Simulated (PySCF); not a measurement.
Isomers of C7H10Se, from PySCF, PBE0-D3(BJ)/def2-SVP geometry optimisation, gas phase. One conformer each, no zero-point energy, no frequencies.

Problem. Which is lower in electronic energy at this level?
A. `[CH3:1][C@@:2]12[CH:3]=[CH:4][Se:5][CH2:6][C@@H:7]1[CH2:8]2` with C1–C2–C3–C4 164°, C3–C4–Se5–C6 -25°, C4–Se5–C6–C7 43°, Se5–C6–C7–C8 35°: A = 3169, B = 1018, C = 871.3 MHz, dipole 1.62 D
B. `[CH:1]1=[CH:2][Se:3][C@H:4]([CH:5]2[CH2:6][CH2:7]2)[CH2:8]1` with Se3–C4–C5–C6 85°, C1–C2–Se3–C4 13°, C2–Se3–C4–C5 98°, C4–C5–C6–C7 109°, Se3–C4–C8–C1 31°: A = 2381, B = 1123, C = 848.5 MHz, dipole 1.52 D

Solution. A. That is `C[C@@]12C=C[Se]C[C@@H]1C2`, 5.2 kcal/mol below the other.

```json
{"SMILES": "C[C@@]12C=C[Se]C[C@@H]1C2", "mapped SMILES": "[CH3:1][C@@:2]12[CH:3]=[CH:4][Se:5][CH2:6][C@@H:7]1[CH2:8]2", "E (Eh)": "-2673.19564", "relative (kcal/mol)": "0.0", "relative (kJ/mol)": "0.0", "dipole (D)": "1.62"}
{"SMILES": "C1=C[Se][C@H](C2CC2)C1", "mapped SMILES": "[CH:1]1=[CH:2][Se:3][C@H:4]([CH:5]2[CH2:6][CH2:7]2)[CH2:8]1", "E (Eh)": "-2673.18731", "relative (kcal/mol)": "5.2", "relative (kJ/mol)": "21.9", "dipole (D)": "1.52"}
```

As drawn, the lower has a quaternary carbon, which the higher lacks.

Run times: of two timed runs behind this (PBE0-D3(BJ)/def2-SVP geometry optimisation; inputs of 18 atoms), the shorter needed 53 s of wall time and the longer 1.7 min, on one thread of Arm Neoverse V2 (where recorded). Some hosts were shared with other jobs, which can slow a run.
